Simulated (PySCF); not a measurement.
Intended: C₄H₁₂Ge, charge -1, doublet, at a GFN2-xTB geometry (a state made from the parent by changing its charge; the spin is typed, not shown lowest) (in this run its highest filled SCF level lies above zero, so its values depend strongly on the basis, on diffuse functions most of all), TPSS/6-31G run with PySCF.

PySCF was given this input:
```python
from pyscf import gto, scf, dft

mol = gto.M(
    atom='''
C    -0.186286   -1.922579   -1.315854
Ge   -0.043108    0.117933   -0.298138
C     0.043270    2.313839    0.326738
C    -1.379366   -0.382288    1.169763
C     1.654831   -0.371325    0.735387
H    -1.143345   -2.031320   -1.820157
H    -0.092472   -2.700195   -0.564643
H     0.608953   -2.039585   -2.047939
H     0.212844    2.370881    1.397157
H    -0.892168    2.814403    0.089180
H     0.853044    2.825525   -0.187611
H    -2.412258   -0.242779    0.849574
H    -1.269378   -1.425715    1.458294
H    -1.231619    0.227967    2.058448
H     1.671312   -1.430876    0.982533
H     2.558844   -0.158252    0.164241
H     1.720991    0.190199    1.665119
''',
    basis='6-31g',
    charge=-1,
    spin=1,
    verbose=4,
    unit='Bohr',
)

mf = dft.UKS(mol)
mf.xc = 'tpss'
mf.kernel()
mf.analyze()
```

What the program printed (banner, timings and long lists left out):

```
PySCF version 2.14.0

[INPUT] verbose = 4
[INPUT] num. atoms = 17
[INPUT] num. electrons = 69
[INPUT] charge = -1
[INPUT] spin (= nelec alpha-beta = 2S) = 1
[INPUT] symmetry False subgroup None
[INPUT] Mole.unit = Bohr
[INPUT] Symbol           X                Y                Z      unit          X                Y                Z       unit  Magmom
[...]
nuclear repulsion = 705.914666197331
number of shells = 55
number of NR pGTOs = 226
number of NR cGTOs = 87
basis = 6-31g
ecp = {}

******** <class 'pyscf.dft.uks.UKS'> ********
method = UKS
initial guess = minao
damping factor = 0
level_shift factor = 0
DIIS = <class 'pyscf.scf.diis.CDIIS'>
diis_start_cycle = 1
diis_space = 8
diis_damp = 0
SCF conv_tol = 1e-09
SCF conv_tol_grad = None
SCF max_cycles = 50
direct_scf = True
direct_scf_tol = 1e-13
number electrons alpha = 35  beta = 34
XC library pyscf.dft.libxc version 7.1.2
    S. Lehtola, C. Steigemann, M. J. T. Oliveira, and M. A. L. Marques,  SoftwareX 7, 1–5 (2018)
XC functionals = tpss
    J. Tao, J. P. Perdew, V. N. Staroverov, and G. E. Scuseria,  Phys. Rev. Lett. 91, 146401 (2003)
    J. P. Perdew, J. Tao, V. N. Staroverov, and G. E. Scuseria,  J. Chem. Phys. 120, 6898 (2004)
    J. Tao, J. P. Perdew, V. N. Staroverov, and G. E. Scuseria,  Phys. Rev. Lett. 91, 146401 (2003)
    J. P. Perdew, J. Tao, V. N. Staroverov, and G. E. Scuseria,  J. Chem. Phys. 120, 6898 (2004)
radial grids:
    Treutler-Ahlrichs [JCP 102, 346 (1995); DOI:10.1063/1.469408] (M4) radial grids

becke partition: Becke, JCP 88, 2547 (1988); DOI:10.1063/1.454033
pruning grids: <function nwchem_prune>
grids dens level: 3
symmetrized grids: False
atomic radii adjust function: <function treutler_atomic_radii_adjust>
small_rho_cutoff = 0
Set gradient conv threshold to 3.16228e-05
tot grids = 194808
init E= -2241.18978740263

cycle= 1 E= -2223.8803321876  delta_E= 17.3  |g|= 1.64  |ddm|= 14.2
cycle= 2 E= -2218.34655909015  delta_E= 5.53  |g|= 3.52  |ddm|=  131
cycle= 3 E= -2225.20523894219  delta_E= -6.86  |g|= 0.659  |ddm|=  130
cycle= 4 E= -2225.28817933031  delta_E= -0.0829  |g|= 0.352  |ddm|= 44.9
cycle= 5 E= -2225.29745302212  delta_E= -0.00927  |g|= 0.176  |ddm|= 44.9
cycle= 6 E= -2225.31759455793  delta_E= -0.0201  |g|= 0.101  |ddm|= 44.7
cycle= 7 E= -2225.32610672831  delta_E= -0.00851  |g|= 0.0335  |ddm|= 9.05
cycle= 8 E= -2225.32715928646  delta_E= -0.00105  |g|= 0.00409  |ddm|= 5.76
cycle= 9 E= -2225.32717771182  delta_E= -1.84e-05  |g|= 0.000952  |ddm|= 0.708
[...]
converged SCF energy = -2225.32717843769  <S^2> = 0.76408243  2S+1 = 2.0140332
Total Energy =                       -2225.327178437688417
[...]
spin_pop of  11 H 1s       -0.00209
spin_pop of  11 H 2s        0.00247
spin_pop of  12 H 1s        0.00486
spin_pop of  12 H 2s        0.00160
spin_pop of  13 H 1s        0.00459
spin_pop of  13 H 2s        0.00150
spin_pop of  14 H 1s        0.00459
spin_pop of  14 H 2s        0.00151
spin_pop of  15 H 1s       -0.00209
spin_pop of  15 H 2s        0.00248
spin_pop of  16 H 1s        0.00487
spin_pop of  16 H 2s        0.00161
 ** Mulliken Spin Density (per atom)  **
spin density of  0 C =     -0.00929
spin density of  1 Ge =      0.85438
spin density of  2 C =     -0.00925
spin density of  3 C =      0.06734
spin density of  4 C =      0.06756
spin density of  5 H =     -0.00070
spin density of  6 H =      0.00298
spin density of  7 H =     -0.00061
spin density of  8 H =      0.00298
spin density of  9 H =     -0.00060
spin density of  10 H =     -0.00069
spin density of  11 H =      0.00037
spin density of  12 H =      0.00646
spin density of  13 H =      0.00609
spin density of  14 H =      0.00610
spin density of  15 H =      0.00039
spin density of  16 H =      0.00648
 ** Mulliken pop alpha/beta on meta-lowdin orthogonal AOs **
 ** Mulliken pop       alpha | beta **
In total            35.00000 | 34.00000
 ** Mulliken atomic charges   ( Nelec_alpha | Nelec_beta ) **
charge of  0C =     -1.31847  (     3.65459      3.66388 )
charge of  1Ge =      1.20728  (    15.82355     14.96917 )
charge of  2C =     -1.31847  (     3.65461      3.66386 )
charge of  3C =     -1.60199  (     3.83467      3.76732 )
charge of  4C =     -1.60223  (     3.83489      3.76734 )
charge of  5H =      0.31184  (     0.34373      0.34443 )
charge of  6H =      0.26263  (     0.37017      0.36720 )
charge of  7H =      0.31049  (     0.34445      0.34506 )
charge of  8H =      0.26265  (     0.37017      0.36718 )
charge of  9H =      0.31050  (     0.34445      0.34505 )
charge of  10H =      0.31182  (     0.34374      0.34444 )
charge of  11H =      0.33375  (     0.33331      0.33294 )
charge of  12H =      0.29835  (     0.35405      0.34759 )
charge of  13H =      0.29989  (     0.35310      0.34701 )
charge of  14H =      0.29986  (     0.35312      0.34702 )
charge of  15H =      0.33373  (     0.33333      0.33294 )
charge of  16H =      0.29837  (     0.35405      0.34757 )

WARN: System has nonzero charge -1; the dipole moment is origin-dependent.
Location of origin: [0. 0. 0.]

Dipole moment(X, Y, Z, Debye): -0.26035,  0.70333, -1.79157
```

**Question.** What went wrong, and how is it mended?

**Answer.** unit='Bohr' was typed over coordinates in ångström. The run ends without an error, but with the wrong result: -2225.32718 Eh against -2236.21224 Eh for the correct input (10.89 Eh). Signs: nuclear repulsion 705.91 Eh in place of 373.55 Eh; <S^2> 0.76 in place of 0.75. Mend: drop the unit.
```diff
     spin=1,
-    unit='Bohr',
 )
```
